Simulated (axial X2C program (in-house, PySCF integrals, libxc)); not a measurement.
## RfN⁺: from the spin-free to the two-component result

Calculated with an axial X2C code built on PySCF integrals. Spin-free means the one-electron spin-free X2C Hamiltonian; two-component (2c) means X2C with spin–orbit coupling and atomic mean-field two-electron Coulomb and Gaunt terms, so the difference of the two also holds small scalar two-electron terms. Basis: Rf dyall-cv3z [15s16p12d9f4g], N dyall-av3z [7s7p3d2f] (cores contracted in-house); Gaussian nuclei, density fitting, unrestricted open shells. Masses: Rf 267 u (mass number), N 14.003 u.

Spin-free state: M_S = 1, Λ = 1 (beyond evenly filled blocks: σα, π+α, π+β, π-α); fragments Rf+ + N.

```csv
level,Re (Å),ωe (cm⁻¹),De (eV),μ (D)
PBE0,1.902,775.0,2.671,-4.06
BLYP,1.959,716.8,3.087,-3.22
```

Dipoles are positive if N is the positive end and refer to the centre of mass.

Two-component determinant lowest at the distance of the search:

Ω = 2 (⟨Sz⟩ = 0.99, ⟨Lz⟩ = 1.01 at PBE0); fragments Rf+ + N.

```csv
level,Re (Å),ωe (cm⁻¹),De (eV),μ (D)
PBE0,1.887,795.5,2.463,-4.03
BLYP,1.944,725.4,2.855,-3.20
```

(1) From the two tables, how do the constants change at the PBE0 level (2c against spin-free)?

De is counted from the lowest determinant-based energies of the atoms at the same level, without counterpoise correction. Density functionals use the spin component along the axis (collinear). The functionals have no current-density term, which raises determinants with orbital currents, atoms included. The state is one determinant with fixed occupations, lowest in a PBE0 search at one distance only: followed along the bond, the spin-free determinant M_S = 1, Λ = 0 reaches 0.19 eV lower at PBE0, so the state shown is not the lowest. With several unpaired electrons one determinant need not be a pure state. A state of lower Ω lies just above, and one determinant can place such states too high, so the state shown need not be the lowest. The search has Ω = 0 only 0.00 eV up. Open-shell Ω = 0 determinants with evenly filled partner blocks cannot be reached by this program, so the Ω shown need not be the lowest component. At some level and bond length an empty orbital lies below a filled one. The determinant is spin-polarised beyond a pure state at some levels (its spin-free form has ⟨S²⟩ too high), which makes Re and μ there less reliable.

Results:

(1) At the PBE0 level Re drops by 0.015 Å and ωe rises by 20.5 cm⁻¹; De changes by -0.208 eV.

Time and hardware: 4 timed runs behind this (inputs of 2 atoms) took 3.6 to 13 s of wall time each, on one thread of Arm Neoverse V1. The hosts were shared with other jobs.
